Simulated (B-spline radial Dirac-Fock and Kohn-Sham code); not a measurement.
**Dipole and non-dipole photoemission parameters of Hs³⁺ 6d5/2**

System: Hs³⁺, configuration 1s2 2s2 2p6 3s2 3p6 3d10 4s2 4p6 4d10 4f14 5s2 5p6 5d10 5f14 6s2 6p6 6d4 7s1 (predicted ground configuration); threshold 37.75 eV (orbital energy of the model). Model: Dirac-Hartree-Slater photoionisation with a Latter tail; cross sections with all multipoles, angular parameters from the dipole term and its interference with E2. Program: a radial atomic solver.

For linearly polarised light dσ/dΩ = σ/(4π) [1 + β P₂(cos θ) + (δ + γ cos²θ) sin θ cos φ], with θ from the polarisation vector and φ the angle between the beam and the projection of the electron momentum on the plane normal to the polarisation.

```csv
hν (eV),σ (kb),β,γ,δ
56.7,2000,1.212,0.059,0.019
67.9,1080,1.484,0.115,0.014
71,931,1.546,0.121,0.012
71.4,913,1.553,0.121,0.011
107,216,1.967,-0.038,0.001
109,202,1.976,-0.039,0.001
150,61.7,1.774,0.308,-0.019
200,25.4,0.753,0.599,-0.072
400,12.4,-0.248,-0.058,0.056
484,11.5,0.054,0.039,0.066
812,?,?,?,?
966,6.69,0.916,0.301,0.022
1253.6,4.87,1.112,0.240,0.006
1590,3.48,1.244,0.142,-0.001
2000,2.42,1.337,0.046,-0.002
2750,1.37,1.417,-0.034,0.004
3220,1.00,1.439,-0.035,0.009
3240,0.992,1.440,-0.034,0.009
4000,0.642,1.453,0.016,0.018
4080,0.615,1.453,0.024,0.019
4090,0.612,1.453,0.025,0.020
5470,0.318,1.444,0.204,0.037
5480,0.317,1.444,0.205,0.037
6000,0.256,1.435,0.284,0.044
6440,0.215,1.426,0.353,0.049
9220,0.0858,1.363,0.783,0.085
11700,0.0446,1.304,1.130,0.118
12000,0.0416,1.298,1.169,0.122
12500,0.0370,1.286,1.234,0.128
```

**Question.** Give the values at 812 eV.

**Answer.** σ = 7.99 kb, β = 0.750, γ = 0.293, δ = 0.035.

Values without a named source are computed, but for edge energies of neutral atoms, which are taken from tables.
